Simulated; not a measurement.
A geometry optimisation was started from the structure below. C4H11Ge (intended: SMILES C[C](C)[CH2][GeH3]), flat 2D drawing taken as the geometry.

```xyz
16

C      1.5395    -1.3990     0.0000
C      0.7319    -0.0003     0.0000
C      1.5395     1.3985     0.0000
C     -0.8832    -0.0003     0.0000
Ge    -2.4983    -0.0003     0.0000
H      2.0860    -2.3456     0.0000
H      0.5967    -1.9434     0.0000
H      2.4903    -0.8501     0.0000
H      2.0865     2.3458     0.0000
H      0.5899     1.9467     0.0000
H      2.4823     0.8541     0.0000
H     -0.8832     1.0909     0.0000
H     -0.8832    -1.0913     0.0000
H     -3.9979    -0.0003     0.0000
H     -2.4983    -1.5065     0.0000
H     -2.4983     1.5010     0.0000
```
Charge 0, spin multiplicity 2.

Calculation: B3LYP (VWN5)/def2-TZVP, unrestricted as run.

After 27 energy evaluations the energy has fallen by 14.73 eV and it ends as separated C4H6 + GeH3 + H2 (closest contact H12···H16 3.9 Å). Against the intended bonding: No longer counted as bonds: C1–H8 (1.10 → 5.44 Å), C3–H11 (1.09 → 5.52 Å), C4–Ge5 (1.62 → 5.25 Å). Newly counted as bonds: H8–H11 (1.70 → 0.74 Å). The end point (C2v): saddle of order 1 or more (687i, 34i, 26i cm⁻¹; values under 40i may be noise). The lowest imaginary mode moves mainly H16, H14, H15.
Pushed off the saddle, the structure relaxes by a further 0.240 eV and now the bonds are those of the previous point (now against before: sorted bond angles differing by up to 9°). The end point (C1): no bound minimum reached, the pieces drift apart (imaginary modes left, in cm⁻¹: 16i, 14i; the symmetry of the start may hold them in an orientation that does not bind).

Final geometry:
```xyz
16

C      1.9214    -1.1999     0.0988
C      1.2216     0.0099    -0.0902
C      1.8817     1.2426     0.0934
C     -0.1385    -0.0130    -0.4629
Ge    -7.8103     0.0239     0.4298
H      2.9644    -1.2024     0.3845
H      1.4322    -2.1547    -0.0375
H      9.3678    -0.4687     0.0082
H      2.9240     1.2803     0.3791
H      1.3617     2.1804    -0.0471
H      9.4144     0.2741     0.0083
H     -0.6916     0.9041    -0.6125
H     -0.6615    -0.9483    -0.6085
H     -9.1747     0.0275    -0.2923
H     -7.0092    -1.2481     0.0786
H     -7.0030     1.2922     0.0794
```

Another start of this set ends 3.71 eV lower at this level (the intended structure, SMILES C[C](C)[CH2][GeH3]; Cs). Which piece holds the spin is not read from the run. At the first point: <S²> is 1.79 against 0.75 for a pure state, so the energy is that of a mixture of spin states. At the end point: <S²> is 1.78 against 0.75 for a pure state, so the energy is that of a mixture of spin states. At the end point: Distances between the pieces and their soft modes are only loosely converged. Bonds are judged by distance (1.2 times the sum of covalent radii, 1.32 for bridging hydrogen, 1.5 where pieces are held stiffly; atoms across a flat four-ring of two O, N, S or halogen bridges, and doubly bridged s-block atoms, are not joined).
